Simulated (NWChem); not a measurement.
```tsv
	SMILES	formula	geometry optimised at
A	CSB	CH5BS	PBE0/def2-SVP
B	[SiH3][Se]I	SiH3SeI	PBE0/def2-SVP
C	[SiH3][Se]Cl	SiH3SeCl	PBE0/def2-SVP
D	Br[Te]I	TeIBr	PBE0/def2-SVP
```

**Question.** Rank by vertical ionisation energy (ΔSCF), lowest first, as NWChem gives it at PBE/def2-SVP; def2 core potentials past Kr. Flexible species stand in one conformer each, which need not be the lowest.

**Answer.** D (8.08 eV), B (8.50 eV), C (8.92 eV), A (10.12 eV)
